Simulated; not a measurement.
Values are calculated unless marked as measured or tabulated.
Task: Spin polarisation of the 5d7 shell in the iridium ion Ir+. Start: [Xe] 4f14 5d(up 3.5, down 3.5) 6s(up 0.5, down 0.5); electrons of 5d are moved from spin down to spin up, other shells keep equal spins. Level of theory: scalar-relativistic Kohn-Sham, PBEsol, spin-polarised, spherical densities, finite nucleus; Fermi nuclear charge, rms radius of each element as measured or else 0.836 A^(1/3) + 0.57 fm (a radial shooting solver on a logarithmic mesh with Libxc functionals). Estimate the energy gained and the exchange splitting at a moment of 3 Bohr magnetons.

Result: At moment 3 the spin-polarisation energy is -1.408 eV and the 5d exchange splitting 1.887 eV, that is 0.629 eV per Bohr magneton; E = -I m^2/4 would give I = 0.626 eV.

Run times: of two timed runs behind this, the shorter took 0.38 s of wall time and the longer 0.39 s, on one thread (processor not recorded).
